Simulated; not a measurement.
Values are calculated unless marked as measured or tabulated.
Bk4+, configuration [Rn] 5f7 (the NIST ground configuration). Code: a radial shooting solver on a logarithmic mesh with Libxc functionals. Model: non-relativistic Kohn-Sham, exchange-only B88, spin-polarised, spherical densities, point nucleus; open shells are filled with parallel spins first (spin-orbit coupling, left out, can overturn this in heavy ions); relativity is left out, which matters for an element this heavy.

X-ray form factor f0, the Fourier transform of the density (f0(0) = 93):

sin(theta)/lambda (1/angstrom),f0 (electrons)
0.05,92.121
0.1,89.636
0.15,85.944
0.2,81.553
0.25,76.937
0.3,72.438
0.4,64.427
0.5,57.815
0.6,52.259
0.8,43.392
1,36.850
1.25,30.688
1.5,25.629
2,18.094

Timing: the calculation behind this took 0.43 s of wall time on one thread (processor not recorded).
